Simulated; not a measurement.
Gas-phase reaction R1 → P1 + P2, each structure at its B3LYP-D3(BJ)/def2-TZVP stationary point, reached from a drawn start (curvature not checked).
R1, Cl3Cr (SMILES [Cl][Cr]([Cl])[Cl]) (charge 0, multiplicity 4, Z-matrix in Å and degrees):
```
Cr
Cl 1 2.1351
Cl 1 2.1352 2 119.21
Cl 1 2.1352 2 119.20 3 -162.25
```
P1, Cl2Cr (SMILES [Cl][Cr][Cl]) (charge 0, multiplicity 5, Z-matrix in Å and degrees):
```
Cr
Cl 1 2.1825
Cl 1 2.1825 2 143.00
```
P2: Cl atom, charge 0, multiplicity 2.

P less R. No zero-point or thermal terms; open shells are unrestricted; no spin–orbit coupling. The spin states of the d-block species are the ones drawn and need not be the lowest.

Frozen-core correlation throughout.

The values were computed with an electronic-structure code (Gaussian orbitals). No computed number here is a measurement.

```csv
level,reaction energy (eV)
HF/def2-SVP,-0.106
HF/def2-QZVPP,0.480
PBE0/def2-TZVPP,2.902
BHLYP/def2-TZVPP,2.152
wB97X-V/def2-TZVPP,2.857
MP2/def2-SVP,1.947
MP2/def2-QZVPP,2.556
CCSD/def2-SVP,1.721
CCSD(T)/def2-TZVPP,___
```

Fill in the missing entries.


- CCSD(T)/def2-TZVPP, reaction energy (eV): 2.581

The program is an electronic-structure code.
